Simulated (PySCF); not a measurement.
Choosing a basis for TDDFT

Compound: C₄H₁₁As.
SMILES: `C(C)C[AsH]C`

TDDFT with PBE0 (PySCF), vertical singlets, core orbitals frozen in the response, spherical d and f functions. One conformer (not necessarily the lowest) at the PBE0-D3(BJ)/def2-SVP geometry, without solvent, vibrations or thermal averaging. Relativistic effects, spin–orbit coupling among them, are left out although an element past zinc is present.

Q: How do the low singlets change with the basis? Take 6-31G*, def2-SVP, def2-SVPD and def2-TZVP.

A: 

```csv
basis,functions,diffuse,S1 (eV),S2 (eV),S3 (eV),S4 (eV),S5 (eV),LUMO (eV),α (au)
6-31G*,110,no,6.64,6.85,8.07,8.27,8.46,1.17,70.1
def2-SVP,143,no,6.54,6.67,7.75,8.01,8.13,1.02,72.8
def2-SVPD,206,yes,6.02,6.24,6.83,7.10,7.50,0.42,83.8
def2-TZVP,238,no,6.20,6.35,7.29,7.44,7.78,0.66,81.4
```

States are compared by their number. Against the only diffuse basis here (def2-SVPD, itself not a converged limit), sets without diffuse functions differ by up to 0.62 eV in S1 and 0.96 eV in S5. State by state, the largest deviation of a set without diffuse functions is S1 0.62, S2 0.62, S3 1.24, S4 1.16, S5 0.96 eV. The same number needn't mean the same state in each row. Against def2-SVPD the polarisability deviates by -16% in 6-31G*, -13% in def2-SVP, -3% in def2-TZVP.

Wall time of the runs with 16 atoms in the input: TDDFT PBE0/6-31G*, 15 s; TDDFT PBE0/def2-SVP, 21 s; TDDFT PBE0/def2-TZVP, 48 s; TDDFT PBE0/def2-SVPD, 58 s. They ran on one thread of Arm Neoverse V1. The times give a sense of scale, and aren't a controlled comparison. The hosts were shared with other jobs, which can slow a run.
